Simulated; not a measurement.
The numbers below are computed, except where a source is named.
Species: Ba. Configuration: [Xe] 6s2.

Code: a radial shooting solver on a logarithmic mesh with Libxc functionals. Model: scalar-relativistic Kohn-Sham, r2SCAN, spin-unpolarised, spherical densities, finite nucleus; meta-GGA in the generalised Kohn-Sham scheme; Fermi nuclear charge, rms radius 4.8378 fm.

Energy parts (eV):
total: -221398.90
kinetic: 233718.24
electron-nucleus: -535657.72
Hartree: 85929.47
exchange-correlation: -5388.89

Orbitals (lengths in bohr, moments of r in powers of bohr; <r^-3> diverges for s and p1/2; r(max) is where P^2 peaks; r(90%) holds 90 % of the orbital's charge):
| orbital | occ. | eigenvalue (eV) | r(max) | r(90%) | <r^-3> |
|---|---|---|---|---|---|
| 1s | 2 | -37320.55 | 0.01642 | 0.0461 | - |
| 2s | 2 | -5917.535 | 0.09283 | 0.170 | - |
| 2p | 6 | -5303.187 | 0.07464 | 0.157 | 7027 |
| 3s | 2 | -1256.400 | 0.2659 | 0.428 | - |
| 3p | 6 | -1058.254 | 0.2603 | 0.434 | 1388 |
| 3d | 10 | -770.8013 | 0.2154 | 0.417 | 189.8 |
| 4s | 2 | -249.4364 | 0.6252 | 0.968 | - |
| 4p | 6 | -185.1571 | 0.6536 | 1.04 | 286.5 |
| 4d | 10 | -91.5151 | 0.6951 | 1.21 | 31.74 |
| 5s | 2 | -34.8137 | 1.476 | 2.37 | - |
| 5p | 6 | -19.4629 | 1.672 | 2.81 | 38.35 |
| 6s | 2 | -3.2670 | 4.230 | 7.12 | - |
| 5d | 0 | -1.8746 | 2.428 | 5.88 | 1.550 |
| 6p | 0 | -1.1719 | 5.332 | 8.86 | 2.699 |

The highest occupied level is 6s at -3.267 eV. The electron density at the nucleus is 3.342e+05 e/bohr^3 (large components only). Summed over all electrons, <r^2> = 98.64 bohr^2, which gives a Langevin (diamagnetic) susceptibility term of -78.1 x 10^-6 cm^3/mol. The density falls to 0.001 e/bohr^3 at r = 5.56 bohr.

Cost: the run behind this took 0.18 s on one thread (processor not recorded).
